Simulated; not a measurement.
Two structures of CH₅InOS, closed shell, reached by relaxing down either side of one saddle point (PBE0-D4/def2-TZVP). Energies are electronic, without zero-point energy. Basis: def2-TZVPP and def2-QZVPP; cores frozen in the correlated methods. Filled d shells of the heavier atoms are correlated. Core potentials replace the inner electrons of the atoms past krypton. The def2 sets are not built for correlating such inner shells, so the correlated values are less sure here. Extrapolation: Hartree–Fock as exp(−7.88 √X), correlation as X^−2.97. First:

In1  (-0.216, -0.240, -0.321)
O2  (0.523, 0.400, -2.057)
S3  (-1.831, -1.912, -0.811)
H4  (-1.619, -1.783, -2.132)
C5  (0.405, 0.513, 1.579)
H6  (1.189, 1.084, -1.968)
H7  (-0.145, 0.018, 2.378)
H8  (0.221, 1.587, 1.621)
H9  (1.473, 0.333, 1.710)
(Å)

Second:

```xyz
9
angstrom
In -0.6339 -0.7345 0.2680
O 0.0183 0.3381 -1.9188
S -1.7733 -2.1491 -1.0018
H -0.5366 -0.3853 -2.2733
C 0.3806 0.5018 1.6467
H 0.8715 0.2746 -2.3587
H 0.0385 0.2974 2.6606
H 0.1823 1.5437 1.3954
H 1.4525 0.3134 1.5819
```

Which bonds change from the first to the second?

CH₅InOS ([CH3][In]([OH])[SH]) → CH₃InS ([CH3][In][S]) + H₂O (still joined by a long In–O bond); bonds formed: O2–H4; bonds broken: S3–H4; bonds weakened to dative contacts: In1–O2.

Give the saddle point's structure and its height above each. (To be estimated.)

Computed: 21.78 kcal/mol above the first and 13.44 kcal/mol above the second (CCSD(T) at an estimated basis limit (MP2 extrapolated from triple and quadruple zeta, plus CCSD(T) − MP2 in triple zeta)).
```json
{"atom": "In1", "x (Å)": "-0.4591", "y (Å)": "-0.4826", "z (Å)": "0.0606"}
{"atom": "O2", "x (Å)": "-0.0476", "y (Å)": "0.2549", "z (Å)": "-1.9204"}
{"atom": "S3", "x (Å)": "-1.6277", "y (Å)": "-1.9310", "z (Å)": "-1.2801"}
{"atom": "H4", "x (Å)": "-0.7963", "y (Å)": "-0.8362", "z (Å)": "-2.0938"}
{"atom": "C5", "x (Å)": "0.4137", "y (Å)": "0.5410", "z (Å)": "1.6919"}
{"atom": "H6", "x (Å)": "0.8114", "y (Å)": "0.2891", "z (Å)": "-2.3507"}
{"atom": "H7", "x (Å)": "-0.0288", "y (Å)": "0.2129", "z (Å)": "2.6308"}
{"atom": "H8", "x (Å)": "0.2489", "y (Å)": "1.6100", "z (Å)": "1.5575"}
{"atom": "H9", "x (Å)": "1.4855", "y (Å)": "0.3417", "z (Å)": "1.7042"}
```

T1 diagnostic: at most 0.016.

Labels in which every atom is bracketed show which atoms are joined, not bond orders.

For scale, one of the runs: CCSD(T)/def2-TZVPP, 224 basis functions, launched by `dft run in.yaml --threads 4 --pin off --events-out ev --progress --plain --max-ram 9574MiB`. Time: 2.5 min of wall clock on 4 CPU threads of an Arm Neoverse V1; the host was shared. Peak host memory: 3.9 GiB.
